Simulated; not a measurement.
Pd, configuration [Kr] 4d10. All-electron calculation, scalar-relativistic Kohn-Sham, r2SCAN, spin-polarised, spherical densities, finite nucleus; meta-GGA in the generalised Kohn-Sham scheme; Fermi nuclear charge, rms radius 4.5318 fm. Program: a radial shooting solver on a logarithmic mesh with Libxc functionals.

Unscreened Slater integrals over Kohn-Sham orbitals (cm^-1). They are taken over the spin-up orbitals.

F0(4d,4d): 129030
F2(4d,4d): 61624
F4(4d,4d): 39502
F0(4d,4p): 151970
F2(4d,4p): 71704
G1(4d,4p): 88928
G3(4d,4p): 53830
F0(4d,4s): 156700
G2(4d,4s): 64009
F0(4p,4p): 188700
F2(4p,4p): 98841
F0(4p,4s): 197410
G1(4p,4s): 133860
F0(4s,4s): 207560

The run behind this took 0.2 s of wall time on one thread of Intel Xeon Platinum 8488C. The host was shared with other jobs, which can slow a run.
